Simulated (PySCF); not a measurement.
Geometry:
```
atom   x (Å)   y (Å)   z (Å)
  F1   0.503  -2.100  -0.294
  C2  -0.601  -1.508   0.288
  C3  -0.618  -0.026  -0.003
 Si4  -2.241   0.776   0.575
  C5   0.589   0.724   0.581
 Si6   2.324   0.170   0.035
  H7  -1.498  -2.008  -0.116
  H8  -0.554  -1.700   1.374
  H9  -0.616   0.087  -1.104
 H10  -2.218   2.222   0.199
 H11  -3.424   0.118  -0.063
 H12  -2.372   0.663   2.061
 H13   0.564   0.695   1.686
 H14   0.525   1.793   0.314
 H15   3.266   1.283   0.382
 H16   2.795  -1.056   0.739
 H17   2.372  -0.036  -1.444
```

Geometry: PBE0-D3(BJ)/def2-SVP; GIAO shifts from PySCF, gas phase, non-relativistic, averaged over equivalent atoms.

At CAM-B3LYP/pcSseg-1 (171 basis functions, 28 s wall time on 1 thread of an Arm Neoverse V1, shared host):
```tsv
atoms	δ (ppm)
F1	-215.2
C2	88.7
C3	23.9
C5	10.2
Si4	-60.3
Si6	-61.5
H7	4.66
H8	4.23
H15/H16/H17	3.86
H10/H11/H12	3.70
H9	1.36
H14	0.81
H13	0.49
```

Referencing at the same level of theory: ¹⁹F (189.10 ppm) vs CFCl3; ¹³C (182.45 ppm), ²⁹Si (343.41 ppm), ¹H (31.33 ppm) vs TMS.

Estimate the result of repeating the calculation with PBE0/pcSseg-1.

Answers


```json
{"atoms": "F1", "δ at PBE0/pcSseg-1": "-221.3", "change": "-6.1"}
{"atoms": "C2", "δ at PBE0/pcSseg-1": "87.2", "change": "-1.5"}
{"atoms": "C3", "δ at PBE0/pcSseg-1": "23.7", "change": "-0.2"}
{"atoms": "C5", "δ at PBE0/pcSseg-1": "10.1", "change": "-0.1"}
{"atoms": "Si4", "δ at PBE0/pcSseg-1": "-59.9", "change": "+0.4"}
{"atoms": "Si6", "δ at PBE0/pcSseg-1": "-59.8", "change": "+1.7"}
{"atoms": "H7", "δ at PBE0/pcSseg-1": "4.66", "change": "+0.00"}
{"atoms": "H8", "δ at PBE0/pcSseg-1": "4.22", "change": "-0.01"}
{"atoms": "H15/H16/H17", "δ at PBE0/pcSseg-1": "3.94", "change": "+0.08"}
{"atoms": "H10/H11/H12", "δ at PBE0/pcSseg-1": "3.79", "change": "+0.09"}
{"atoms": "H9", "δ at PBE0/pcSseg-1": "1.46", "change": "+0.10"}
{"atoms": "H14", "δ at PBE0/pcSseg-1": "0.89", "change": "+0.08"}
{"atoms": "H13", "δ at PBE0/pcSseg-1": "0.55", "change": "+0.06"}
```

Shifts are taken against calculated references (same method and geometry level): CFCl3 for ¹⁹F (177.25 ppm); ¹³C (184.41 ppm) and ²⁹Si (351.99 ppm) and ¹H (31.27 ppm) against TMS.

The largest change is at F1 (fluorine on an sp3 carbon). Cost: 171 basis functions, 21 s wall time on 1 thread of an Arm Neoverse V1, shared host. The order of the carbon signals is the same at both levels.

Unscaled 19F shifts against computed CFCl3 carry errors that often reach 10 to 50 ppm.
